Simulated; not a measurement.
Cost and result for the atomization energy of C2H9BSi2, SMILES `CBC1[SiH2][SiH2]1` (14 atoms, 14 bonds).

```xyz
14

C    -1.7004    1.0616   -1.1740
B    -0.3291    0.6194   -0.5668
C    -0.1029   -0.6522    0.2394
Si    0.9511   -0.1265    1.7652
Si    1.6628   -1.3352    0.0377
H    -1.6072    1.1063   -2.2667
H    -1.9474    2.0853   -0.8713
H    -2.5414    0.4093   -0.9306
H     0.6252    1.3419   -0.7433
H    -0.9419   -1.3282    0.3927
H     0.5885   -0.8539    3.0042
H     1.1251    1.3252    1.9888
H     2.4393   -0.8562   -1.1259
H     1.7782   -2.7968    0.2505
```

The species carries charge 0 and has multiplicity 1. The structure was optimised at the PBE0-D4/def2-TZVP level. It is one conformer, not always the lowest. Program: an electronic-structure code. All runs use 4 threads of a server CPU on a shared host. Times are those of one run each, without the atoms' runs, and a repeat can differ threefold. Electronic energies, without spin–orbit coupling; frozen cores. CCSD(T)/CBS adds CCSD(T) − MP2 in def2-TZVPP to the MP2 limit, and its time is that of the two runs behind it. T1 = 0.013. B3LYP takes the VWN-RPA correlation (the form of Gaussian; ORCA's B3LYP/G). HSE06 is the plane-wave form, built on full-range PBE exchange.

CCSD(T)/CBS is a level of theory with its own doubt, some kJ/mol a heavy atom from the limit and from the frozen cores, so smaller differences don't rank the functionals.

```csv
level,functions,wall time
LDA (SPW92)/def2-TZVPP,303,1.6 s
revPBE-D4/def2-TZVPP,303,2.6 s
BHLYP-D4/def2-TZVPP,303,4.2 s
HSE06-D4/def2-TZVPP,303,4.4 s
B3LYP-D4/def2-TZVPP (with forces),303,6.5 s
CCSD(T)/def2-SVP,123,6.5 s
r2SCANh-D4/def2-TZVPP,303,7 s
PBE-QIDH/def2-TZVPP,303,8 s
ωB97X-V/def2-TZVPP,303,11 s
B97M-V/def2-TZVPP,303,12 s
MP2/def2-QZVPP,581,33 s
CCSD(T)/def2-TZVPP,303,12 min
CCSD(T)/CBS(def2),–,13 min
```

Problem. What atomization energy does each give, and how far from CCSD(T)/CBS? (Best estimate.)

Solution. The calculation gave: 
| level | atomization (kJ/mol) | difference from CCSD(T)/CBS | per bond |
| --- | --- | --- | --- |
| LDA (SPW92)/def2-TZVPP | 5512.1 | 608.1 | 43.4 |
| revPBE-D4/def2-TZVPP | 4870.1 | -33.9 | -2.4 |
| BHLYP-D4/def2-TZVPP | 4842.3 | -61.7 | -4.4 |
| HSE06-D4/def2-TZVPP | 4932.0 | 28.0 | 2.0 |
| B3LYP-D4/def2-TZVPP (with forces) | 4915.3 | 11.3 | 0.8 |
| CCSD(T)/def2-SVP | 4656.5 | -247.5 | -17.7 |
| r2SCANh-D4/def2-TZVPP | 4930.0 | 26.0 | 1.9 |
| PBE-QIDH/def2-TZVPP | 4903.6 | -0.4 | 0.0 |
| ωB97X-V/def2-TZVPP | 4940.4 | 36.4 | 2.6 |
| B97M-V/def2-TZVPP | 4959.3 | 55.3 | 3.9 |
| MP2/def2-QZVPP | 4887.3 | -16.7 | -1.2 |
| CCSD(T)/def2-TZVPP | 4792.7 | -111.3 | -8.0 |
| CCSD(T)/CBS(def2) | 4904.0 | 0.0 | 0.0 |

In def2-TZVPP, CCSD(T) changes the Hartree–Fock value by +1040.3 kJ/mol (the triples alone add +57.7 kJ/mol) and MP2 changes it by +1069.1 kJ/mol; breaking electron pairs costs correlation energy, which Hartree–Fock lacks. From BLYP to BHLYP (50 % exact exchange), in def2-TZVPP and without D4, the atomization energy moves by +3.1 kJ/mol. The D4 term adds +52.0 kJ/mol with B3LYP and +27.4 kJ/mol with PBE0; it sums over pairs of atoms, weighted by their polarisabilities, and B3LYP, whose exchange is more repulsive, gets the larger term.

Hardware for the timed runs behind this: 2 to 4 threads of Arm Neoverse V2 (where recorded). Some machines were shared with other jobs. The program was a development build.
